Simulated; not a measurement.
Program: an electronic-structure code. Geometries: PBE0-D4/def2-TZVP. ΔE: electronic, gas phase. CCSD(T)/CBS adds triple-zeta CCSD(T) − MP2 to the extrapolated MP2 energy (def2 sets, frozen cores). This one scheme is used for every species. Functionals use def2-TZVPP. One conformer a species, not always the lowest. Close contacts that the SMILES don't draw, and that count in the energies: Cl···Al 2.50 Å in `[CH3][Al]([CH3])[CH2]Cl`.

Reaction (formal exchange of groups at the Al–C bond): `[CH3][Al]([CH3])[CH2]Cl` + `BC` → `B[CH2][Al]([CH3])[CH3]` + `CCl`

`[CH3][Al]([CH3])[CH2]Cl`:

Z-matrix (Å, degrees):
```
C
Al 1 1.952
H 1 1.096 2 110.7
H 1 1.093 2 112.1 3 -119.7
H 1 1.094 2 111.9 3 118.9
C 2 1.952 1 124.5 3 -76.2
C 2 1.969 1 117.7 3 100.2
Cl 2 2.498 1 109.6 3 151.3
H 6 1.093 2 112.1 1 -163.8
H 6 1.096 2 110.7 1 76.5
H 6 1.094 2 111.9 1 -42.4
H 7 1.088 2 122.3 1 -165.2
H 7 1.088 2 122.3 1 -11.4
```

`BC`:

```xyz
7

B     0.718   -0.507    0.001
C    -0.499    0.449   -0.009
H     1.118   -1.006   -1.013
H     1.245   -0.822    1.030
H    -0.667    0.979   -0.949
H    -1.361   -0.234    0.107
H    -0.555    1.140    0.833
```

`B[CH2][Al]([CH3])[CH3]`:

Z-matrix (Å, degrees):
```
C
Al 1 2.003
B 1 1.502 2 100.8
H 1 1.093 2 102.2 3 122.2
H 1 1.095 2 100.8 3 -121.1
C 2 1.949 1 119.2 3 83.4
C 2 1.950 1 117.6 3 -100.0
H 3 1.202 1 120.9 2 -85.7
H 3 1.202 1 120.8 2 88.1
H 6 1.093 2 113.0 1 11.9
H 6 1.097 2 109.6 1 -107.4
H 6 1.094 2 112.2 1 134.7
H 7 1.097 2 110.4 1 -74.3
H 7 1.093 2 112.9 1 166.0
H 7 1.094 2 111.5 1 43.8
```

`CCl`:

Cartesian coordinates in Å:
```
C -0.057 0.074 0.113
Cl 0.630 -0.821 -1.255
H -0.655 0.895 -0.274
H 0.759 0.455 0.723
H -0.678 -0.604 0.694
```

```
             level  ΔE (kJ/mol)
            PBE-D4        -34.3
         r2SCAN-D4        -30.0
            r2SCAN        -30.1
              PBE0        -34.1
   CCSD/def2-TZVPP        -30.7
CCSD(T)/def2-TZVPP        -31.1
     HF/def2-QZVPP        -26.2
     MP2/CBS(def2)        -32.9
```

**Question.** What does CCSD(T)/CBS give? (Estimate.)

**Answer.** Computed: -31.3 kJ/mol. The listed levels differ from it by -3.0, 1.3, 1.2, -2.8, 0.6, 0.2, 5.1, -1.6 kJ/mol.

Largest T1 diagnostic among the species: 0.011.

In def2-TZVPP, CCSD(T) changes the Hartree–Fock value by −5.5 kJ/mol (the triples alone add −0.4 kJ/mol) and MP2 changes it by −7.1 kJ/mol.

CCSD(T)/CBS has its own doubt, a few kJ/mol and more with outer-core shells, so smaller differences from it don't rank the levels.

Wall times of runs on species here (5 to 15 atoms): PBE-D4/def2-TZVPP single point (4 runs), 1.4 to 3.6 s each on 2 to 4 threads; PBE0-D4/def2-TZVPP single point (4 runs), 1.3 to 4.1 s each on 2 to 4 threads; CCSD(T)/def2-QZVPP single point (2 runs), 6.5 to 28 s each on 2 threads, plus one NVIDIA H100 GPU for one of the runs; PBE0-D4/def2-TZVP relaxation (4 runs), 6.5 s to 1.9 min each on 2 to 4 threads; MP2/def2-QZVPP single point (2 runs), 23 to 34 s each on 4 threads; CCSD(T)/def2-TZVPP single point (4 runs), 3 s to 16 min each on 2 to 4 threads. They ran on Arm Neoverse V1 or Arm Neoverse V2 (where recorded). Some hosts and some GPUs were shared with other jobs. The program was a development build.
